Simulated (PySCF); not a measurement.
PySCF input for Cl2FH3Si2, SMILES F[Si]([SiH3])(Cl)Cl, PBE/def2-TZVP. Coordinates come from a r2SCAN-D4/def2-SVP optimisation. This is a generated structure with no PubChem entry under its InChIKey; it may be hypothetical.

```python
import numpy as np
from pyscf import gto, scf, dft, lo
from pyscf.data import radii
from pyscf.prop.polarizability import rks as pol

mol = gto.M(
    atom='''
    F    -0.30073496    1.87878494    0.00000000
    Si   -0.08251462    0.27493817   -0.00000000
    Si    2.18071476   -0.27101643    0.00000001
    Cl   -1.01765788   -0.46426579    1.67673695
    Cl   -1.01765787   -0.46426578   -1.67673696
    H     2.82229670    0.28990798   -1.22433175
    H     2.82229669    0.28990798    1.22433178
    H     2.28758706   -1.75874813    0.00000000
    ''',
    basis='def2-TZVP',
    charge=0,
    spin=0,
    symmetry=True,
    max_memory=1600,
    verbose=4,
)
mf = dft.RKS(mol, xc='pbe').density_fit(auxbasis='def2-universal-jkfit')
mf.grids.level = 3
mf.conv_tol = 1e-10
mf.max_cycle = 100
mf.kernel()
mf.analyze()

# [left out here: the lines that compute and print the populations, bond orders and multipoles]
```

It prints:

```
PySCF version 2.14.0

[INPUT] verbose = 4
[INPUT] num. atoms = 8
[INPUT] num. electrons = 74
[INPUT] charge = 0
[INPUT] spin (= nelec alpha-beta = 2S) = 0
[INPUT] symmetry True subgroup None
[INPUT] Mole.unit = angstrom
[INPUT] Symbol           X                Y                Z      unit          X                Y                Z       unit  Magmom
[INPUT]  1 F     -0.300734960000   1.878784940000   0.000000000000 AA   -0.568306710482   3.550388983557   0.000000000000 Bohr   0.0
[INPUT]  2 Si    -0.082514620000   0.274938170000   0.000000000000 AA   -0.155930033073   0.519557842489   0.000000000000 Bohr   0.0
[INPUT]  3 Si     2.180714760000  -0.271016430000   0.000000010000 AA    4.120953652197  -0.512146827957   0.000000018897 Bohr   0.0
[INPUT]  4 Cl    -1.017657880000  -0.464265790000   1.676736950000 AA   -1.923094681705  -0.877335192105   3.168573618439 Bohr   0.0
[INPUT]  5 Cl    -1.017657870000  -0.464265780000  -1.676736960000 AA   -1.923094662808  -0.877335173208  -3.168573637336 Bohr   0.0
[INPUT]  6 H      2.822296700000   0.289907980000  -1.224331750000 AA    5.333367805264   0.547846683526  -2.313651693109 Bohr   0.0
[INPUT]  7 H      2.822296690000   0.289907980000   1.224331780000 AA    5.333367786367   0.547846683526   2.313651749801 Bohr   0.0
[INPUT]  8 H      2.287587060000  -1.758748130000   0.000000000000 AA    4.322913029499  -3.323552287791   0.000000000000 Bohr   0.0

nuclear repulsion = 437.381770923459
point group symmetry = Cs
symmetry origin: [ 5.10736474e-10 -1.02147345e-09  2.40048222e-17]
symmetry axis x: [1.00000000e+00 7.82231825e-11 1.05118799e-08]
symmetry axis y: [ 7.82232281e-11 -1.00000000e+00 -4.34715399e-09]
symmetry axis z: [ 1.05118799e-08  4.34715409e-09 -1.00000000e+00]
num. orbitals of irrep A' = 119
num. orbitals of irrep A" = 78
number of shells = 75
number of NR pGTOs = 322
number of NR cGTOs = 197
basis = def2-TZVP
ecp = {}


[settings echo left out]
init E= -1600.73700019306
HOMO (A') = -0.302136430192238  LUMO (A') = -0.0691062572624637  gap/eV = 6.34107
cycle= 1 E= -1600.4494134397  delta_E= 0.288  |g|= 0.644  |ddm|= 2.39
HOMO (A") = -0.243994634237453  LUMO (A') = -0.0657347402124689  gap/eV = 4.85070
cycle= 2 E= -1600.16679258209  delta_E= 0.283  |g|= 1.47  |ddm|= 1.13
HOMO (A') = -0.269166844323023  LUMO (A') = -0.0499634129906735  gap/eV = 5.96483
cycle= 3 E= -1600.51606089658  delta_E= -0.349  |g|= 0.151  |ddm|= 0.777
HOMO (A') = -0.27857092809751  LUMO (A') = -0.0544627781055506  gap/eV = 6.09829
cycle= 4 E= -1600.520047289  delta_E= -0.00399  |g|= 0.0712  |ddm|= 0.167
HOMO (A') = -0.280683169129914  LUMO (A') = -0.0577566648417691  gap/eV = 6.06614
cycle= 5 E= -1600.52092240989  delta_E= -0.000875  |g|= 0.0229  |ddm|= 0.0627
HOMO (A') = -0.279065234363613  LUMO (A') = -0.0558488564940809  gap/eV = 6.07403
cycle= 6 E= -1600.5210680055  delta_E= -0.000146  |g|= 0.00619  |ddm|= 0.0207
HOMO (A') = -0.279258036031637  LUMO (A') = -0.0560645804918199  gap/eV = 6.07340
cycle= 7 E= -1600.52107576466  delta_E= -7.76e-06  |g|= 0.00143  |ddm|= 0.00497
HOMO (A') = -0.279242569861729  LUMO (A') = -0.0560477346297141  gap/eV = 6.07344
cycle= 8 E= -1600.5210763247  delta_E= -5.6e-07  |g|= 0.000348  |ddm|= 0.00149
HOMO (A') = -0.279233574707897  LUMO (A') = -0.0560455528157709  gap/eV = 6.07326
cycle= 9 E= -1600.52107634872  delta_E= -2.4e-08  |g|= 5.45e-05  |ddm|= 0.000251
HOMO (A') = -0.279239939733188  LUMO (A') = -0.0560499293175901  gap/eV = 6.07331
cycle= 10 E= -1600.52107634938  delta_E= -6.58e-10  |g|= 2.21e-05  |ddm|= 7.12e-05
HOMO (A') = -0.279239087209717  LUMO (A') = -0.0560490964576063  gap/eV = 6.07331
cycle= 11 E= -1600.52107634949  delta_E= -1.12e-10  |g|= 4.96e-06  |ddm|= 1.69e-05
HOMO (A') = -0.279238825842219  LUMO (A') = -0.0560489019412001  gap/eV = 6.07331
cycle= 12 E= -1600.5210763495  delta_E= -5e-12  |g|= 8.9e-07  |ddm|= 3.7e-06
HOMO (A') = -0.279238927628282  LUMO (A') = -0.0560489937666856  gap/eV = 6.07331
Extra cycle  E= -1600.5210763495  delta_E= 2.27e-13  |g|= 1.08e-06  |ddm|= 1.95e-06
converged SCF energy = -1600.5210763495
**** SCF Summaries ****
Total Energy =                       -1600.521076349495615
Nuclear Repulsion Energy =             437.381770923458873
One-electron Energy =                -3087.030940436152378
Two-electron Energy =                 1049.128093163197946
Two-electron Coulomb Energy =         1158.353134333298613
DFT Exchange-Correlation Energy =     -109.225041170100582
HOMO-LUMO gap [eV] =                     6.073307446086162
Wave-function symmetry = A'
occupancy for each irrep:     A'   A"
                              24   13
**** MO energy ****
MO #1 (A' #1), energy= -100.672871397217 occ= 2
MO #2 (A" #1), energy= -100.67286869796 occ= 2
MO #3 (A' #2), energy= -65.503639747934 occ= 2
MO #4 (A' #3), energy= -65.4195289792353 occ= 2
MO #5 (A' #4), energy= -24.2681182206144 occ= 2
MO #6 (A' #5), energy= -9.18818419655697 occ= 2
MO #7 (A" #2), energy= -9.18817750138373 occ= 2
[...]
pop of  0 F 3px           0.00327
pop of  0 F 3py           0.00039
pop of  0 F 3pz           0.00228
pop of  0 F 4px           0.00014
pop of  0 F 4py           0.00112
pop of  0 F 4pz           0.00015
pop of  0 F 3dxy          0.00204
pop of  0 F 3dyz          0.00194
pop of  0 F 3dz^2         0.00119
pop of  0 F 3dxz          0.00007
pop of  0 F 3dx2-y2       0.00335
pop of  0 F 4dxy          0.00036
pop of  0 F 4dyz          0.00033
pop of  0 F 4dz^2         0.00023
pop of  0 F 4dxz          0.00002
pop of  0 F 4dx2-y2       0.00063
pop of  0 F 4f-3          0.00010
pop of  0 F 4f-2          0.00000
pop of  0 F 4f-1          0.00006
pop of  0 F 4f+0          0.00002
pop of  0 F 4f+1          0.00001
pop of  0 F 4f+2          0.00004
pop of  0 F 4f+3          0.00007
pop of  1 Si 1s           1.99998
pop of  1 Si 2s           1.99960
pop of  1 Si 3s           1.01296
pop of  1 Si 4s           0.00947
pop of  1 Si 5s           0.00042
pop of  1 Si 2px          1.99981
pop of  1 Si 2py          1.99980
pop of  1 Si 2pz          1.99980
pop of  1 Si 3px          0.79671
pop of  1 Si 3py          0.49242
pop of  1 Si 3pz          0.59332
pop of  1 Si 4px          0.01469
pop of  1 Si 4py          0.01308
pop of  1 Si 4pz          0.01531
pop of  1 Si 5px          0.00038
pop of  1 Si 5py          0.00232
pop of  1 Si 5pz          0.00070
pop of  1 Si 6px          0.00005
pop of  1 Si 6py          0.00019
pop of  1 Si 6pz          0.00005
pop of  1 Si 3dxy         0.01506
pop of  1 Si 3dyz         0.01802
pop of  1 Si 3dz^2        0.01505
pop of  1 Si 3dxz         0.00920
pop of  1 Si 3dx2-y2      0.01523
pop of  1 Si 4dxy         0.00275
pop of  1 Si 4dyz         0.00323
pop of  1 Si 4dz^2        0.00346
pop of  1 Si 4dxz         0.00319
pop of  1 Si 4dx2-y2      0.00405
pop of  1 Si 4f-3         0.00099
pop of  1 Si 4f-2         0.00019
pop of  1 Si 4f-1         0.00094
pop of  1 Si 4f+0         0.00134
pop of  1 Si 4f+1         0.00138
pop of  1 Si 4f+2         0.00127
pop of  1 Si 4f+3         0.00103
pop of  2 Si 1s           1.99998
pop of  2 Si 2s           1.99955
pop of  2 Si 3s           1.14140
pop of  2 Si 4s           0.00353
pop of  2 Si 5s           0.00028
pop of  2 Si 2px          1.99978
pop of  2 Si 2py          1.99978
pop of  2 Si 2pz          1.99978
pop of  2 Si 3px          0.88127
pop of  2 Si 3py          0.87847
pop of  2 Si 3pz          0.87841
pop of  2 Si 4px          0.00851
pop of  2 Si 4py          0.00943
pop of  2 Si 4pz          0.00947
pop of  2 Si 5px          0.00036
pop of  2 Si 5py          0.00031
pop of  2 Si 5pz          0.00036
pop of  2 Si 6px          0.00004
pop of  2 Si 6py          0.00006
pop of  2 Si 6pz          0.00007
pop of  2 Si 3dxy         0.00276
pop of  2 Si 3dyz         0.00455
pop of  2 Si 3dz^2        0.00734
pop of  2 Si 3dxz         0.00309
pop of  2 Si 3dx2-y2      0.00898
pop of  2 Si 4dxy         0.00091
pop of  2 Si 4dyz         0.00062
pop of  2 Si 4dz^2        0.00101
pop of  2 Si 4dxz         0.00218
pop of  2 Si 4dx2-y2      0.00144
pop of  2 Si 4f-3         0.00093
pop of  2 Si 4f-2         0.00012
pop of  2 Si 4f-1         0.00056
pop of  2 Si 4f+0         0.00011
pop of  2 Si 4f+1         0.00117
pop of  2 Si 4f+2         0.00025
pop of  2 Si 4f+3         0.00069
pop of  3 Cl 1s           1.99999
pop of  3 Cl 2s           1.99963
pop of  3 Cl 3s           1.86435
pop of  3 Cl 4s           0.00176
pop of  3 Cl 5s           0.00022
pop of  3 Cl 2px          1.99989
pop of  3 Cl 2py          1.99989
pop of  3 Cl 2pz          1.99988
pop of  3 Cl 3px          1.83858
pop of  3 Cl 3py          1.85780
pop of  3 Cl 3pz          1.65947
pop of  3 Cl 4px          0.00236
pop of  3 Cl 4py          0.00144
pop of  3 Cl 4pz          0.00220
pop of  3 Cl 5px          0.00025
pop of  3 Cl 5py          0.00023
pop of  3 Cl 5pz          0.00047
pop of  3 Cl 6px          0.00016
pop of  3 Cl 6py          0.00011
pop of  3 Cl 6pz          0.00012
pop of  3 Cl 3dxy         0.00201
pop of  3 Cl 3dyz         0.00515
pop of  3 Cl 3dz^2        0.00586
pop of  3 Cl 3dxz         0.00633
pop of  3 Cl 3dx2-y2      0.00165
pop of  3 Cl 4dxy         0.00019
pop of  3 Cl 4dyz         0.00038
pop of  3 Cl 4dz^2        0.00050
pop of  3 Cl 4dxz         0.00048
pop of  3 Cl 4dx2-y2      0.00022
pop of  3 Cl 4f-3         0.00006
pop of  3 Cl 4f-2         0.00037
pop of  3 Cl 4f-1         0.00038
pop of  3 Cl 4f+0         0.00031
pop of  3 Cl 4f+1         0.00051
pop of  3 Cl 4f+2         0.00024
pop of  3 Cl 4f+3         0.00006
pop of  4 Cl 1s           1.99999
pop of  4 Cl 2s           1.99963
pop of  4 Cl 3s           1.86435
pop of  4 Cl 4s           0.00176
pop of  4 Cl 5s           0.00022
pop of  4 Cl 2px          1.99989
pop of  4 Cl 2py          1.99989
pop of  4 Cl 2pz          1.99988
pop of  4 Cl 3px          1.83858
pop of  4 Cl 3py          1.85780
pop of  4 Cl 3pz          1.65947
pop of  4 Cl 4px          0.00236
pop of  4 Cl 4py          0.00144
pop of  4 Cl 4pz          0.00220
pop of  4 Cl 5px          0.00025
pop of  4 Cl 5py          0.00023
pop of  4 Cl 5pz          0.00047
pop of  4 Cl 6px          0.00016
pop of  4 Cl 6py          0.00011
pop of  4 Cl 6pz          0.00012
pop of  4 Cl 3dxy         0.00201
pop of  4 Cl 3dyz         0.00515
pop of  4 Cl 3dz^2        0.00586
pop of  4 Cl 3dxz         0.00633
pop of  4 Cl 3dx2-y2      0.00165
pop of  4 Cl 4dxy         0.00019
pop of  4 Cl 4dyz         0.00038
pop of  4 Cl 4dz^2        0.00050
pop of  4 Cl 4dxz         0.00048
pop of  4 Cl 4dx2-y2      0.00022
pop of  4 Cl 4f-3         0.00006
pop of  4 Cl 4f-2         0.00037
pop of  4 Cl 4f-1         0.00038
pop of  4 Cl 4f+0         0.00031
pop of  4 Cl 4f+1         0.00051
pop of  4 Cl 4f+2         0.00024
pop of  4 Cl 4f+3         0.00006
pop of  5 H 1s            1.03746
pop of  5 H 2s            0.00371
pop of  5 H 3s            0.00050
pop of  5 H 2px           0.00062
pop of  5 H 2py           0.00046
pop of  5 H 2pz           0.00217
pop of  6 H 1s            1.03746
pop of  6 H 2s            0.00371
pop of  6 H 3s            0.00050
pop of  6 H 2px           0.00062
pop of  6 H 2py           0.00046
pop of  6 H 2pz           0.00217
pop of  7 H 1s            1.03631
pop of  7 H 2s            0.00371
pop of  7 H 3s            0.00050
pop of  7 H 2px           0.00004
pop of  7 H 2py           0.00319
pop of  7 H 2pz           0.00001
 [note: PySCF takes these on meta-Lowdin orbitals]
 ** Mulliken atomic charges  **
charge of    0F =     -0.46450
charge of    1Si =      0.95258
charge of    2Si =      0.15248
charge of    3Cl =     -0.25349
charge of    4Cl =     -0.25349
charge of    5H =     -0.04490
charge of    6H =     -0.04490
charge of    7H =     -0.04377
Dipole moment(X, Y, Z, Debye):  1.57107, -0.68609,  0.00000
Mulliken charges [-0.2538  0.6033 -0.0079 -0.1795 -0.1795  0.0054  0.0054  0.0068] spin [0. 0. 0. 0. 0. 0. 0. 0.]
lowdin charges [ 0.0296 -0.6379  0.1138  0.2697  0.2697 -0.0159 -0.0159 -0.0133] spin [0. 0. 0. 0. 0. 0. 0. 0.]
meta_lowdin charges [-0.4645  0.9526  0.1525 -0.2535 -0.2535 -0.0449 -0.0449 -0.0438] spin [0. 0. 0. 0. 0. 0. 0. 0.]
IAO charges [-0.5025  1.0474  0.2333 -0.2803 -0.2803 -0.0728 -0.0728 -0.072 ] spin [0. 0. 0. 0. 0. 0. 0. 0.]
bond order F1-Si2: Mayer 1.157, Wiberg (Lowdin) 1.745
bond order Si2-Si3: Mayer 0.927, Wiberg (Lowdin) 1.118
bond order Si2-Cl4: Mayer 1.199, Wiberg (Lowdin) 1.866
bond order Si2-Cl5: Mayer 1.199, Wiberg (Lowdin) 1.866
bond order Si3-H6: Mayer 0.931, Wiberg (Lowdin) 0.951
bond order Si3-H7: Mayer 0.931, Wiberg (Lowdin) 0.951
bond order Si3-H8: Mayer 0.931, Wiberg (Lowdin) 0.950
dipole / D [ 1.5711 -0.6861  0.    ] traceless quadrupole (Buckingham) / D A [[ 3.2668  0.3053  0.    ]
 [ 0.3053 -2.9851  0.    ]
 [ 0.      0.     -0.2817]]
ESP charges [-0.127   0.1397  0.0792 -0.0519 -0.0519  0.011   0.011  -0.01  ]
Isotropic polarizability 78.6033624078
Polarizability anisotropy 21.7834060018
```

The run converged.
